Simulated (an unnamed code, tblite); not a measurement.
Cost and result up the ladder for NiH2(SeMe2)2 (C₄H₁₄NiSe₂) (21 atoms). Total charge 0; singlet. Geometry: PBE-D4/def2-SVP.

Cartesian coordinates in Å:
```
Ni -0.489 0.010 -1.110
H -1.103 0.540 -2.386
H -1.022 -0.494 -2.433
Se -0.129 -1.878 0.001
C 1.541 -1.782 1.067
C 0.572 -3.236 -1.258
H 2.368 -1.395 0.441
H 1.791 -2.783 1.468
H 1.351 -1.084 1.904
H 1.466 -2.842 -1.777
H 0.813 -4.171 -0.715
H -0.232 -3.415 -1.995
Se 0.100 1.879 -0.067
C -0.236 1.759 1.884
C -1.298 3.246 -0.379
H -1.255 1.372 2.069
H -0.105 2.755 2.350
H 0.510 1.055 2.299
H -2.286 2.851 -0.074
H -1.056 4.172 0.178
H -1.301 3.440 -1.467
```

The unnamed code on 4 threads of Intel Xeon Platinum 8488C on a shared host; xTB runs through tblite. Times are rough, summed over both states, and most runs start from the orbitals of an earlier one. CAM-B3LYP-D4/def2-TZVP serves as the yardstick here, not as an exact answer. The other state is a triplet at its own geometry.

The xTB rows come from tblite. In the singlet, H2 and H3 lie 1.04 Å apart (atoms count from 1), so these atoms are partly bonded to each other.

Run but left out: HF/def2-SVP, MP2/def2-SVP (singlet: restricted singlet, unstable towards broken spin symmetry); PBE-QIDH/def2-TZVP (singlet: restricted singlet, unstable in another Hartree–Fock run and untested here).

xTB has no spin-polarisation term.

```json
{"level": "GFN2-xTB", "functions": "57", "triplet − singlet (eV)": "1.32", "difference from CAM-B3LYP-D4/def2-TZVP (eV)": "0.31"}
{"level": "GFN1-xTB", "functions": "71", "triplet − singlet (eV)": "1.96", "difference from CAM-B3LYP-D4/def2-TZVP (eV)": "0.95"}
{"level": "LDA (SPW92)/def2-TZVP", "functions": "349", "wall time": "7.9 s", "triplet − singlet (eV)": "1.87", "difference from CAM-B3LYP-D4/def2-TZVP (eV)": "0.87"}
{"level": "revPBE-D4/def2-TZVP", "functions": "349", "wall time": "14 s", "triplet − singlet (eV)": "1.42", "difference from CAM-B3LYP-D4/def2-TZVP (eV)": "0.42"}
{"level": "PBE-D4/def2-TZVP (with forces)", "functions": "349", "wall time": "16 s", "triplet − singlet (eV)": "1.53", "difference from CAM-B3LYP-D4/def2-TZVP (eV)": "0.53"}
{"level": "r2SCAN-D4/def2-TZVP", "functions": "349", "wall time": "28 s", "triplet − singlet (eV)": "1.16", "difference from CAM-B3LYP-D4/def2-TZVP (eV)": "0.16"}
{"level": "CAM-B3LYP-D4/def2-TZVP", "functions": "349", "wall time": "49 s", "triplet − singlet (eV)": "1.00", "difference from CAM-B3LYP-D4/def2-TZVP (eV)": "0.00"}
{"level": "r2SCANh-D4/def2-TZVP", "functions": "349", "wall time": "63 s", "triplet − singlet (eV)": "0.94", "difference from CAM-B3LYP-D4/def2-TZVP (eV)": "-0.06"}
{"level": "PBE0-D4/def2-TZVP (with forces)", "functions": "349", "wall time": "63 s", "triplet − singlet (eV)": "0.96", "difference from CAM-B3LYP-D4/def2-TZVP (eV)": "-0.04"}
```
